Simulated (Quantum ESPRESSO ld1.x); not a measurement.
The numbers below are computed, except where a source is named.
All-electron atom: Pu+ in [Rn] 5f6 7s1. Level of theory: scalar-relativistic Kohn-Sham, revPBE, spin-unpolarised, spherical densities, point nucleus (ld1.x of Quantum ESPRESSO 7.5). Some entries of the table are withheld. Estimate them.

orbital,occ.,eigenvalue (eV),r(max) (bohr),<1/r> (bohr^-1)
1s,2,-122419,0.007794,128.1
2s,2,-23082.0,0.04666,30.17
2p,6,-19009.8,0.04016,24.83
3s,2,-5871.47,0.1323,11.09
3p,6,-4747.86,0.1357,9.597
3d,10,-3810.31,0.1110,8.882
4s,2,-1518.34,0.2942,4.845
4p,6,-1151.93,0.3157,4.233
4d,10,-795.852,0.3186,3.824
4f,14,-422.475,0.2756,3.483
5s,2,-343.366,0.6081,2.199
5p,6,-229.035,0.6772,1.889
5d,10,-112.031,0.7626,(1)
6s,2,-55.1643,1.293,0.9308
6p,6,-28.5502,1.560,0.7274
7s,1,-8.7940,3.307,0.3299
5f,6,-8.0554,0.9913,(2)

Answer. 
(1) 5d <1/r> (bohr^-1): 1.572
(2) 5f <1/r> (bohr^-1): 0.9692

Cost: the run behind this took 1 s on one thread of Intel Xeon at 2.6 GHz. The host was shared with other jobs.
